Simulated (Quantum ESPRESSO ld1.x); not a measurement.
Task: Species: Pu43+. Configuration: [Kr] 4d10 4f5. Method: Dirac Kohn-Sham, LDA (Slater exchange, VWN5 correlation), spin-unpolarised, spherical densities, point nucleus; open shells are shared between the two j in proportion to 2j + 1; computed with ld1.x of Quantum ESPRESSO 7.5. Some entries of the table are withheld. Estimate them.

orbital,occ.,eigenvalue (Ry),<r> (bohr),<1/r> (bohr^-1)
1s1/2,2,-9101.42,(1),128.0
2s1/2,2,-1821.47,0.05464,32.49
2p1/2,2,-1762.28,0.04413,32.36
2p3/2,4,-1449.00,0.05463,23.36
3s1/2,2,-560.001,0.1419,11.83
3p1/2,2,-533.369,0.1331,11.72
3p3/2,4,-460.022,0.1516,9.345
3d3/2,4,-418.607,0.1305,9.237
3d5/2,6,-403.875,0.1359,8.770
4s1/2,2,-230.916,0.2965,5.328
4p1/2,2,-218.910,0.2928,5.229
4p3/2,4,-197.100,0.3237,4.417
4d3/2,4,(2),0.3134,(3)
4d5/2,6,(4),0.3219,(5)
4f5/2,2.14286,-150.805,0.2954,3.923
4f7/2,2.85714,-149.547,0.2992,3.864
5s1/2,0,-123.606,0.5329,2.853
5p1/2,0,-118.032,0.5370,2.790
5p3/2,0,-109.572,0.5783,2.474

Result: 
(1) 1s1/2 <r> (bohr): 0.01321
(2) 4d3/2 eigenvalue (Ry): -178.393
(3) 4d3/2 <1/r> (bohr^-1): 4.280
(4) 4d5/2 eigenvalue (Ry): -174.151
(5) 4d5/2 <1/r> (bohr^-1): 4.119

The run behind this needed 0.91 s on one thread (processor not recorded).
